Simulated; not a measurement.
The numbers below are computed, except where a source is named.
Problem. These are the eigenvalues of the occupied orbitals of an atom or ion with whole-number occupations (Ry). Code: a radial shooting solver on a logarithmic mesh with Libxc functionals. Model: non-relativistic Kohn-Sham, LB94 model potential, spin-polarised, spherical densities, point nucleus.

| orbital | eigenvalue |
|---|---|
| 1s down | -8474.853 |
| 1s up | -8474.827 |
| 2s up | -1664.389 |
| 2s down | -1664.142 |
| 2p up | -1620.661 |
| 2p down | -1620.530 |
| 3s down | -579.9285 |
| 3s up | -579.8997 |
| 3p up | -558.9233 |
| 3p down | -558.8681 |
| 3d up | -520.1313 |
| 3d down | -519.8624 |
| 4s up | -277.3737 |
| 4s down | -276.5785 |
| 4p up | -267.5879 |
| 4p down | -266.8085 |
| 4d up | -250.0673 |
| 4d down | -249.3847 |

Which element is it, and in what charge state? The configuration may be excited. Open shells, if any, are filled with parallel spins first.

Solution. Z = 97, berkelium, charge +55: Bk55+ in [Kr] 4d6. The list shows which subshells hold electrons but not how many an open one holds; the 1s level, -4237.4 hartree, gives Z - s = 92.1 by -(Z - s)^2/2, which with screening narrows Z to a few neighbours, and the depths of the outer levels then fix element, charge and occupations together.

Run time: the calculation behind this took 0.19 s of wall time on one thread (processor not recorded).
